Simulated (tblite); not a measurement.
What does the GFN2-xTB structure of `FC[Si@@H]1C[C@H](C(F)(F)F)N1` look like in three dimensions?

```xyz
17
C4H7F4NSi angstrom
F      3.544    0.411    0.637
C      2.396   -0.355    0.633
Si     1.180    0.309   -0.687
C     -0.358    1.314   -0.139
C     -1.218    0.122   -0.578
C     -1.982   -0.503    0.584
F     -2.924    0.315    1.078
F     -2.610   -1.635    0.222
F     -1.177   -0.825    1.607
N     -0.148   -0.738   -1.016
H      1.997   -0.326    1.650
H      2.713   -1.379    0.417
H      1.906    0.830   -1.844
H     -0.571    2.211   -0.709
H     -0.465    1.547    0.916
H     -1.954    0.351   -1.359
H     -0.335   -1.638   -1.422
```

Any rigid rotation of these coordinates is as good. Atoms count from 1 in this order. Of the pairs four or more bonds apart, F9···H15 is among the closest relative to their van der Waals radii: 2.57 Å, 96 % of the sum of Bondi's values. The C–F distances run from 1.341 Å (C6–F9, drawn single) to 1.381 Å (F1–C2, drawn single), a spread of 0.040 Å. N10 (silicon-bound nitrogen) is planar (angles 139.9°, 121.3° and 98.7°, sum 359.9°, 0.02 Å off the plane of its three neighbours). Si3 (SiH silicon) has angles from 75.8° to 119.6°.

Bonds between heavy atoms (Å): F1–C2 1.381, C2–Si3 1.914, Si3–C4 1.917, C4–C5 1.534, C5–C6 1.524, C6–F7 1.342, C6–F8 1.344, C6–F9 1.341, C5–N10 1.441, Si3–N10 1.723.

The geometry is computed with GFN2-xTB (gas phase).

Point group: C1 (no symmetry element, even within 0.4 Å). Its GFN2-xTB frequencies are all real (lowest 22 cm⁻¹). The numbers are those of one conformer (F1–C2–Si3–C4 -105°). 2 starts were optimised and ended at 0.00 and 2.31 kcal/mol (GFN2-xTB); the lowest of these is shown.

Wall-clock times with 17 atoms in the input: GFN2-xTB harmonic vibrations run, 2.1 s; GFN2-xTB geometry optimisation, 2.6 s. They ran on one thread of Intel Xeon at 2.5 GHz. The times give a sense of scale, and aren't a controlled comparison. The hosts were shared, so the times are rough.
